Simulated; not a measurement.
The numbers below are computed, except where a source is named.
Bk3+, configuration [Rn] 5f8.

Level of theory: non-relativistic Kohn-Sham, PBE, spin-polarised, spherical densities, point nucleus; open shells are filled with parallel spins first (spin-orbit coupling, left out, can overturn this in heavy ions); relativity is left out, which matters for an element this heavy (a radial shooting solver on a logarithmic mesh with Libxc functionals).

Energy parts (hartree):
part                       energy
total                 -29103.0574
kinetic                29097.5599
electron-nucleus      -68957.5681
Hartree                11231.2802
exchange-correlation    -474.3294

Orbitals (lengths in bohr, moments of r in powers of bohr; r(max) is where P^2 peaks; r(90%) holds 90 % of the orbital's charge):
| orbital | occ. | eigenvalue (hartree) | <1/r> | r(max) | r(90%) |
|---|---|---|---|---|---|
| 1s down | 1 | -4121.808 | 96.44 | 0.01035 | 0.0277 |
| 1s up | 1 | -4121.808 | 96.44 | 0.01035 | 0.0277 |
| 2s up | 1 | -723.3968 | 22.92 | 0.05591 | 0.0996 |
| 2s down | 1 | -723.3939 | 22.92 | 0.05591 | 0.0996 |
| 2p up | 3 | -701.2040 | 22.97 | 0.04324 | 0.0884 |
| 2p down | 3 | -701.2023 | 22.97 | 0.04324 | 0.0884 |
| 3s up | 1 | -186.1697 | 9.069 | 0.1506 | 0.235 |
| 3s down | 1 | -186.1293 | 9.069 | 0.1506 | 0.235 |
| 3p up | 3 | -175.1853 | 9.037 | 0.1409 | 0.227 |
| 3p down | 3 | -175.1481 | 9.037 | 0.1409 | 0.227 |
| 3d up | 5 | -154.6605 | 8.994 | 0.1096 | 0.203 |
| 3d down | 5 | -154.6333 | 8.995 | 0.1096 | 0.203 |
| 4s up | 1 | -48.92818 | 4.151 | 0.3262 | 0.485 |
| 4s down | 1 | -48.91341 | 4.152 | 0.3262 | 0.484 |
| 4p up | 3 | -43.76087 | 4.078 | 0.3224 | 0.488 |
| 4p down | 3 | -43.74499 | 4.079 | 0.3224 | 0.488 |
| 4d up | 5 | -34.10085 | 3.936 | 0.3090 | 0.491 |
| 4d down | 5 | -34.08153 | 3.936 | 0.3091 | 0.491 |
| 4f up | 7 | -20.64140 | 3.719 | 0.2593 | 0.485 |
| 4f down | 7 | -20.61042 | 3.719 | 0.2595 | 0.485 |
| 5s up | 1 | -11.48347 | 1.958 | 0.6616 | 0.976 |
| 5s down | 1 | -11.35151 | 1.964 | 0.6604 | 0.974 |
| 5p up | 3 | -9.41427 | 1.870 | 0.6789 | 1.02 |
| 5p down | 3 | -9.27706 | 1.876 | 0.6775 | 1.02 |
| 5d up | 5 | -5.75813 | 1.674 | 0.7210 | 1.14 |
| 5d down | 5 | -5.61166 | 1.679 | 0.7190 | 1.14 |
| 6s up | 1 | -2.36395 | 0.8408 | 1.406 | 2.17 |
| 6s down | 1 | -2.27618 | 0.8250 | 1.420 | 2.21 |
| 6p up | 3 | -1.77021 | 0.7515 | 1.530 | 2.44 |
| 6p down | 3 | -1.70100 | 0.7342 | 1.551 | 2.49 |
| 5f up | 7 | -1.50022 | 1.227 | 0.8510 | 1.66 |
| 5f down | 1 | -1.35912 | 1.212 | 0.8494 | 1.71 |
| 6d up | 0 | -0.91032 | 0.5507 | 1.949 | 3.37 |
| 6d down | 0 | -0.87789 | 0.5334 | 1.993 | 3.46 |
| 7s up | 0 | -0.74877 | 0.3666 | 3.209 | 4.79 |
| 7s down | 0 | -0.73527 | 0.3614 | 3.262 | 4.87 |

The highest occupied level is 5f down at -36.984 eV. Spin moment in Bohr magnetons: 6. The electron density at the nucleus is 6.6e+05 e/bohr^3. The spin density at the nucleus is -0.102 e/bohr^3 (1s 0.004, 2s -0.439, 3s -1.042, 4s 0.091, 5s -4.012, 6s 5.295).

The run behind this took 0.29 s on one thread (processor not recorded).
